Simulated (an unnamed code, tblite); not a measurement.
Isomers of B$_{7}$C$_{2}$⁻ (singlet), found by a short tight-binding search and relaxed with B3LYP-D4/def2-SVPD in the unnamed code.

The xTB rows come from tblite. HSE06 is defined as in plane-wave codes, on full-range PBE exchange. Correlated methods freeze 9 core orbitals.

Run but left out: HF/STO-3G, HF/def2-TZVPD, PBE-QIDH/def2-TZVPD (B: restricted singlet, unstable in another Hartree–Fock run and untested here); HF/def2-SVPD (B: restricted singlet, unstable towards broken spin symmetry); HF/STO-3G, PBE-QIDH/def2-TZVPD (C: restricted singlet, unstable in another Hartree–Fock run and untested here); HF/def2-SVPD, HF/def2-TZVPD (C: restricted singlet, unstable towards broken spin symmetry); HF/STO-3G, PBE-QIDH/def2-TZVPD (D: restricted singlet, unstable in another Hartree–Fock run and untested here); HF/def2-SVPD, HF/def2-TZVPD (D: restricted singlet, unstable towards broken spin symmetry).

A: At CCSD(T)/def2-SVPD T1 of the charge -1 singlet is large (up to 0.022), so the single-reference result is doubtful. B: The restricted singlet is unstable towards broken spin symmetry in Hartree–Fock (as tested in another run); at PBE-D4/def2-TZVPD, r2SCAN-D4/def2-TZVPD, PBE0-D4/def2-TZVPD, HSE06-D4/def2-TZVPD and others this wasn't settled. At CCSD(T)/def2-SVPD T1 of the charge -1 singlet is large (up to 0.021), so the single-reference result is doubtful. At CCSD(T)/def2-SVPD the restricted singlet (for correlated methods, its reference) is unstable: a solution with broken spin symmetry lies lower. C: The restricted singlet is unstable towards broken spin symmetry in Hartree–Fock (as tested in another run); at PBE-D4/def2-TZVPD, r2SCAN-D4/def2-TZVPD, PBE0-D4/def2-TZVPD, HSE06-D4/def2-TZVPD this wasn't settled. At CCSD(T)/def2-SVPD, MP2/def2-TZVPD the restricted singlet (for correlated methods, its reference) is unstable: a solution with broken spin symmetry lies lower. D: The restricted singlet is unstable towards broken spin symmetry in Hartree–Fock (as tested in another run); at PBE-D4/def2-TZVPD, r2SCAN-D4/def2-TZVPD, PBE0-D4/def2-TZVPD, HSE06-D4/def2-TZVPD this wasn't settled. At CCSD(T)/def2-SVPD T1 of the charge -1 singlet is large (up to 0.036), so the single-reference result is doubtful. At CCSD(T)/def2-SVPD, MP2/def2-TZVPD the restricted singlet (for correlated methods, its reference) is unstable: a solution with broken spin symmetry lies lower.

Other spin states weren't relaxed.

A:

Cartesian coordinates in Å:
```
B -0.744 0.465 1.569
B 0.327 -1.978 0.144
B 0.763 -0.047 -1.813
B -0.370 1.632 0.121
B 0.195 -0.377 -0.292
B 0.841 -1.564 -1.288
B -0.301 -1.038 1.213
C 0.240 1.038 -1.065
C -0.952 1.868 1.411
```

B:

```csv
atom,x (Å),y (Å),z (Å)
B1,-1.123,-0.567,1.398
B2,1.404,0.839,-1.205
B3,0.344,0.689,1.716
B4,-0.688,-0.951,-1.658
B5,-1.104,-0.930,-0.179
B6,0.550,-0.086,-2.197
B7,1.075,0.934,0.293
C8,-0.634,0.100,2.534
C9,0.176,-0.028,-0.702
```

C:

Cartesian coordinates in Å:
```
B 1.271 0.509 -0.522
B -1.317 -1.362 -0.568
B 1.087 -0.498 -1.685
B 0.895 1.275 0.849
B 0.106 1.681 2.133
B -1.136 -0.356 0.598
B -0.221 -1.466 -1.739
C -0.659 0.689 1.536
C -0.026 -0.472 -0.602
```

D:

```xyz
9

B    -0.078   -1.303    1.919
B     1.307   -1.412    1.297
B    -1.772    1.125   -0.624
B    -1.301   -0.483    1.425
B     1.850   -0.730    0.011
B    -0.628    1.387   -1.642
B     0.846    0.920   -1.798
C     1.733    0.103   -1.121
C    -1.957    0.392    0.534
```

Task: Estimate which lies lowest at each level, and how far above it the others are (eV).

Result: 
| level | A | B | C | D |
| --- | --- | --- | --- | --- |
| GFN1-xTB | 1.91 | 1.51 | 2.20 | 0.00 |
| GFN2-xTB | 1.77 | 1.29 | 1.79 | 0.00 |
| PBE-D4/def2-TZVPD | 0.00 | 1.33 | 1.84 | 2.87 |
| r2SCAN-D4/def2-TZVPD | 0.00 | 1.35 | 1.92 | 3.09 |
| PBE0-D4/def2-TZVPD | 0.00 | 1.31 | 1.90 | 3.52 |
| HSE06-D4/def2-TZVPD | 0.00 | 1.31 | 1.90 | 3.45 |
| MP2/def2-SVPD | 0.00 | 1.30 | 1.78 | 3.04 |
| MP2/def2-TZVPD | 0.00 | 1.30 | 1.78 | 2.94 |
| CCSD/def2-SVPD | 0.00 | 1.16 | 1.82 | 3.52 |
| CCSD(T)/def2-SVPD | 0.00 | 1.19 | 1.77 | 3.07 |
Point groups (tolerance 0.1 Å): A Cs, B C2v, C Cs, D C2v. Lower isomers may exist.

Time and hardware: timed runs behind this (inputs of 9 atoms), on Arm Neoverse V2. For example: PBE-D4/def2-TZVPD single point in the unnamed code (4 runs), 4.7 to 5 s each on 4 threads; PBE0-D4/def2-TZVPD single point in the unnamed code (4 runs), 6 to 8 s each on 4 threads; r2SCAN-D4/def2-TZVPD single point in the unnamed code (4 runs), 7.5 to 8.5 s each on 4 threads; MP2/def2-TZVPD single point in the unnamed code (4 runs), 8 to 48 s each on 4 threads; CCSD(T)/def2-SVPD single point in the unnamed code (4 runs), 43 to 69 s each on 4 threads. Each time covers all that its run computed. The hosts were shared with other jobs. The unnamed code was a development build.
